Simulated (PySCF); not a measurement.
## Magnetic susceptibility: `N#C/C=C/CC#N`, C₅H₄N₂

Geometry:
```
atom   x (Å)   y (Å)   z (Å)
  N1   3.582  -0.561  -0.162
  C2   2.445  -0.552  -0.304
  C3   1.048  -0.558  -0.492
  C4   0.204  -0.078   0.419
  C5  -1.284  -0.080   0.250
  C6  -1.782   1.278   0.261
  N7  -2.161   2.355   0.268
  H8   0.708  -0.990  -1.425
  H9   0.578   0.356   1.337
 H10  -1.578  -0.553  -0.691
 H11  -1.756  -0.615   1.081
```

Theory: PySCF 2.14.0, GIAO B97-2/pcSseg-1 magnetisability, rotational g tensor and spin-rotation constants, non-relativistic, gas phase. Geometry: GFN2-xTB.

What are the magnetisability and the molar susceptibility?

Isotropic -869 × 10⁻³⁰ J/T², or -52.3 × 10⁻⁶ cm³/mol; principal values -1008, -880, -720 × 10⁻³⁰ J/T², anisotropy 250 × 10⁻³⁰ J/T² (root of half the summed squared differences of the principal values). The susceptibility is in cgs units.

Split it along the inertial axes a, b, c into diamagnetic and paramagnetic parts about the centre of mass, with the quadrupole moment.


```csv
axis,χ (10⁻⁶ cm³/mol),diamagnetic (10⁻⁶ cm³/mol),paramagnetic (10⁻⁶ cm³/mol),summed x² of all electrons (Å²),quadrupole Θ (D Å)
a,-57.2,-191.9,134.7,246.3,-26.09
b,-54.6,-1108.7,1054.1,30.2,+10.38
c,-45.2,-1172.8,1127.6,15.1,+15.70
```
Anisotropies 2χaa − χbb − χcc = -14.7 and 2χbb − χaa − χcc = -6.9 × 10⁻⁶ cm³/mol. Θ is traceless in Buckingham's convention.

And the rotational g tensor?


| axis | rotational constant (GHz) | g | nuclear part | electronic part |
| --- | --- | --- | --- | --- |
| a | 10.7278 | -0.0594 | 0.6193 | -0.6787 |
| b | 1.0757 | -0.0181 | 0.5146 | -0.5327 |
| c | 1.0156 | -0.0231 | 0.5149 | -0.5380 |

Asymmetric top; isotopes 12C, 1H, 14N; no vibrational averaging.

Time and hardware: the PySCF run behind this (11 atoms in its input) took 27 s of wall time on one thread of Intel Xeon Platinum 8259CL, with a peak memory of 0.7 GiB. The host was shared with other jobs, which can slow a run.
